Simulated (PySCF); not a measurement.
Heavy-atom effects in `[CH3][In]([CH3])([CH3])<-[AsH3]`, C3H12AsIn

Bonds: In1-As2, In1-C6, In1-C10, In1-C14. As2 carries H3, H4, H5; C6 carries H7, H8, H9; C10 carries H11, H12, H13; C14 carries H15, H16, H17.

Level of theory for the GIAO shieldings: PBE0/pcSseg-1 (x2c-TZVPall-2c with s functions decontracted on As, x2c-TZVPall-2c with s functions decontracted on In), gas phase, Gaussian nuclear model, PBE0-D3(BJ)/def2-SVP geometry (PySCF integrals, density fitting).

Equivalent atoms are averaged.

Isotropic shieldings, SFX2C-1e:
```json
{"atoms": "In1", "σ (ppm)": "2528"}
{"atoms": "As2", "σ (ppm)": "1848"}
{"atoms": "C6/C10/C14", "σ (ppm)": "193.7"}
{"atoms": "H3/H4/H5", "σ (ppm)": "28.12"}
{"atoms": "H7/H8/H9/H11/H12/H13/H15/H16/H17", "σ (ppm)": "31.42"}
```

Q: Give the shieldings of the two-component calculation and the changes.

A: 
| atoms | place against the nearest atom past Zn | spin change | σ, full (ppm) |
| --- | --- | --- | --- |
| In1 | itself | +796 | 3323 |
| As2 | itself | +251 | 2098 |
| C6/C10/C14 | bonded | -3.9 | 189.8 |
| H3/H4/H5 | bonded | +1.17 | 29.29 |
| H7/H8/H9/H11/H12/H13/H15/H16/H17 | 2 bonds away | -0.08 | 31.34 |

Spin change: spin–orbit X2C less spin-free X2C; at a heavy nucleus it also holds the spin-dependent field terms, which shield all compounds of the element alike (a few ppm at F already). Among H and C the largest spin change is at C6/C10/C14 (bonded): deshielded by 3.9 ppm, so its chemical shift rises against a spin-free estimate.

Q: How much does spin–orbit coupling lower the total energy, and what happens to the HOMO–LUMO gap?

A: With screened-nuclear spin–orbit coupling the energy falls by 21.1 eV, nearly all of it in the cores of the heavy atoms; the gap goes from 6.56 to 6.52 eV.

Time and hardware: of two timed runs behind this (inputs of 17 atoms), the shorter needed 3.6 min of wall time and the longer 11 min, on one thread of Arm Neoverse N1. The hosts were shared, so the times are rough.
